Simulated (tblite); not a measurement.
Compound: C₃H₉BrS₂Si₂.
SMILES with atom numbers: `[CH2:1]=[CH:2][Si@H:3]([Br:4])[S:5][SiH2:6][S:7][CH3:8]` (hydrogens: H9, H10 on C1; H11 on C2; H12 on Si3; H13, H14 on Si6; H15, H16, H17 on C8)

Computed with GFN2-xTB (tblite), gas phase: L-BFGS steps from a force-field or distance-geometry start until the largest atomic force falls under 0.01 eV/Å.

Step 185: E = -683.7178 eV
```
atom  x, y, z in Å  |  force x, y, z in eV/Å
C1     -3.7421   -0.2848    0.8448   -0.006   0.004   0.029
C2     -3.5077   -0.0688   -0.4405    0.011   0.034   0.008
Si3    -1.8806    0.5723   -1.1078    0.011  -0.012  -0.009
Br4    -0.9537   -1.0418   -2.3364   -0.004   0.006   0.001
S5     -0.6179    1.1025    0.5510   -0.045  -0.007   0.026
Si6     1.3477    0.5865   -0.1020    0.053   0.005   0.020
S7      2.6415    1.2829    1.4367   -0.032  -0.038  -0.030
C8      4.1584    0.4737    0.8526    0.006   0.002   0.011
H9     -2.9920   -0.0910    1.5944    0.013   0.011   0.002
H10    -4.6871   -0.6575    1.2058   -0.023  -0.010  -0.015
H11    -4.2858   -0.2691   -1.1654    0.001  -0.022  -0.021
H12    -1.9655    1.6919   -2.0284   -0.008   0.015  -0.001
H13     1.4708   -0.8581   -0.2091   -0.006  -0.013   0.009
H14     1.6324    1.2547   -1.3643    0.005   0.003  -0.021
H15     4.5042    0.9575   -0.0545   -0.009  -0.006  -0.031
H16     4.8981    0.5913    1.6360    0.026   0.017   0.029
H17     3.9721   -0.5807    0.6771    0.006   0.011  -0.007
```

Step 186: E = -683.7184 eV
```
atom  x, y, z in Å  |  force x, y, z in eV/Å
C1     -3.7538   -0.2807    0.8420    0.001   0.005   0.002
C2     -3.5078   -0.0708   -0.4425    0.007   0.026   0.027
Si3    -1.8774    0.5728   -1.1012   -0.004  -0.028  -0.011
Br4    -0.9480   -1.0335   -2.3390   -0.006   0.006   0.006
S5     -0.6173    1.0882    0.5633   -0.039  -0.007   0.029
Si6     1.3483    0.5775   -0.0957    0.049   0.017   0.008
S7      2.6477    1.2908    1.4301   -0.015  -0.045  -0.025
C8      4.1642    0.4784    0.8461   -0.014   0.002   0.016
H9     -3.0102   -0.0854    1.5971    0.023   0.022   0.009
H10    -4.7021   -0.6510    1.1965   -0.023  -0.016  -0.019
H11    -4.2800   -0.2776   -1.1720    0.004  -0.012  -0.026
H12    -1.9604    1.6968   -2.0170   -0.007   0.017   0.005
H13     1.4792   -0.8673   -0.1944   -0.010  -0.008   0.006
H14     1.6210    1.2429   -1.3626    0.007  -0.006  -0.015
H15     4.5129    0.9652   -0.0579   -0.009  -0.008  -0.040
H16     4.9034    0.5899    1.6305    0.025   0.020   0.039
H17     3.9733   -0.5746    0.6668    0.013   0.016  -0.011
```

Problem. Estimate the geometry and energy of step 187. (The exact step hangs on the optimiser's Hessian estimate; all steps are aligned on step 186, rigid shifts and turns removed.)

Solution. E = -683.7190 eV, largest force 0.052 eV/Å
```
atom  x, y, z in Å  |  force x, y, z in eV/Å
C1     -3.7658   -0.2741    0.8411    0.003   0.001  -0.034
C2     -3.5075   -0.0744   -0.4432    0.000   0.015   0.042
Si3    -1.8747    0.5715   -1.0951   -0.018  -0.037  -0.005
Br4    -0.9466   -1.0270   -2.3448   -0.008   0.008   0.010
S5     -0.6162    1.0678    0.5763   -0.022  -0.011   0.019
Si6     1.3504    0.5712   -0.0950    0.021   0.024  -0.011
S7      2.6518    1.2971    1.4211    0.015  -0.043  -0.007
C8      4.1698    0.4816    0.8429   -0.030  -0.002   0.014
H9     -3.0294   -0.0737    1.6011    0.028   0.034   0.020
H10    -4.7173   -0.6431    1.1887   -0.013  -0.017  -0.020
H11    -4.2726   -0.2928   -1.1771    0.007   0.002  -0.028
H12    -1.9546    1.7027   -2.0028   -0.006   0.012   0.011
H13     1.4915   -0.8730   -0.1916   -0.013  -0.002   0.001
H14     1.6083    1.2400   -1.3641    0.007  -0.018  -0.004
H15     4.5229    0.9676   -0.0599   -0.012  -0.007  -0.041
H16     4.9067    0.5909    1.6297    0.022   0.022   0.042
H17     3.9762   -0.5709    0.6627    0.019   0.020  -0.010
```

The energy changes by -0.0006 eV. The first-order estimate −F·Δx gives -0.0009 eV and the mean of the old and new forces, exact on a quadratic surface, -0.0006 eV. The step makes an angle of 84° with the force vector and moves no atom by more than 0.024 Å.

What follows is the cost of the whole relaxation. Hardware: Intel Xeon 6975P-C, one thread, shared host with 192 logical CPUs at a one-minute load of 68. Cost: 3.4 s.
